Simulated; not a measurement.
Reactions of `[SiH3]N=C[SeH]`.

Gas-phase electronic energies from the program, PBE0-D4/def2-TZVP geometries. CCSD(T)/CBS adds triple-zeta CCSD(T) − MP2 to the extrapolated MP2 energy (def2 sets, frozen cores). This one scheme is used for every species, atoms too. Double bonds are as drawn, so ΔE can hold a change between cis and trans. Open shells (•) are unrestricted, without spin–orbit coupling. Spin–orbit coupling would lower the free atoms: a little for C, Si; clearly for Se. Elements past krypton have def2 core potentials. For Ge, Se, Te outer-core shells are correlated without core-valence functions, so the limit isn't a true one: a few kJ/mol of doubt a bond, and 10 to 20 or more in all where bonds break to atoms. Scalar relativity is left out up to krypton. One conformer a species, not always the lowest.

(1) Order these by ΔE at CCSD(T)/CBS, lowest first. (Best estimate.)
A. `[SiH3]/N=C\[SeH]` + `CSSC` → `CSS[SiH3]` + `C/N=C/[SeH]`
B. `[SiH3]/N=C\[SeH]` + `CC#CS` → `CC#CS[SiH3]` + `N=C[SeH]`
C. `[SiH3]/N=C\[SeH]` + `[OH][GeH2][CH2]Cl` → `Cl[CH2][GeH2][SeH]` + `O/C=N/[SiH3]`
D. `[SiH3]/N=C\[SeH]` → C• + 5 H• + N• + Se• + Si•
E. `[SiH3]/N=C\[SeH]` + `F[SiH]1[CH2][AlH]1` → `F[Si]1([SiH3])[CH2][AlH]1` + `N=C[SeH]`
F. `[SiH3]/N=C\[SeH]` + `OB(O)[TeH]` → `OB(O)[Te][SiH3]` + `N=C[SeH]`

Largest T1 diagnostic: 0.014, for `O/C=N/[SiH3]`.

Results:

(1) C (-55.0 kJ/mol), F (-23.0 kJ/mol), B (-14.7 kJ/mol), A (+5.4 kJ/mol), E (+37.9 kJ/mol), D (+2952.3 kJ/mol).

Wall times of runs on species here (6 to 11 atoms): PBE0-D4/def2-TZVP relaxation (14 runs), 13 to 92 s each; PBE0-D4/def2-TZVP vibrational analysis (9 runs), 45 s to 9.3 min each. They ran on 2 to 4 threads of various AMD EPYC and Arm Neoverse processors (where recorded). Some hosts were shared with other jobs. The program was a development build.
